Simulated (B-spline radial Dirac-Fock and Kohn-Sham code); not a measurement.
## Magnetic form factor of the 3d shell of Fr⁶⁷⁺

System: the Fr⁶⁷⁺ ion, configuration [Ar] 3d2.

Input file task.json (cfg lists n, l and occupation; rrms is the nuclear radius in fm):

```json
{"items": [{
  "Z": 87,
  "q": 67,
  "cfg": [[1, 0, 2], [2, 0, 2], [2, 1, 6], [3, 0, 2], [3, 1, 6], [3, 2, 2]],
  "A": 223,
  "rrms": 5.6951,
  "do": ["scatter"],
  "s": [0.0, 0.04, 0.05, 0.06, 0.07, 0.09, 0.12, 0.15, 0.18, 0.23, 0.29, 0.36, 0.46, 0.57, 0.72, 0.9, 1.13, 1.42, 1.78, 2.23, 2.79, 3.5, 4.39],
  "pz": [0, 0.1, 0.15, 0.21, 0.31, 0.46, 0.68, 0.99, 1.5, 2.1, 3.1, 4.6, 6.7, 9.8, 14.0, 21.0, 31.0, 45.0, 67.0, 97.0, 140.0],
  "hv_scatter": [2000, 8047.8, 10000, 17479.3, 30000, 200000, 500000, 1000000]
}]}
```

Run with: `python xray_run.py task.json out`

Level of theory: relativistic Hartree-Fock (Dirac-Fock) wave functions, averaged over the configuration; a radial finite-basis atomic code. ⟨j_K⟩ is the integral of the 3d radial density with the spherical Bessel function j_K(4πsr), s = sin θ/λ.

```
s (Å⁻¹)    ⟨j0⟩    ⟨j2⟩    ⟨j4⟩
      0  1.0000  0.0000  0.0000
   0.04  0.9997  0.0001  0.0000
   0.05  0.9996  0.0002  0.0000
   0.06  0.9994  0.0002  0.0000
   0.07  0.9992  0.0003  0.0000
   0.09  0.9987  0.0005  0.0000
   0.12  0.9977  0.0009  0.0000
   0.15  0.9964  0.0014  0.0000
   0.18  0.9949  0.0020  0.0000
   0.23  0.9917  0.0033  0.0000
   0.29  0.9868  0.0053  0.0000
   0.36  0.9797  0.0081  0.0000
   0.46  0.9671  0.0131  0.0001
   0.57  0.9499  0.0198  0.0002
   0.72  0.9213  0.0309  0.0004
    0.9  0.8797  0.0468  0.0010
   1.13  0.8170  0.0701  0.0023
   1.42  0.7265  0.1021  0.0052
```

Radial moments of the shell: ⟨r²⟩ = 0.02146, ⟨r⁴⟩ = 0.0007665, ⟨r⁶⟩ = 4.106e-05 in powers of bohr.

Values without a named source are computed, but for edge energies of neutral atoms, which are taken from tables.
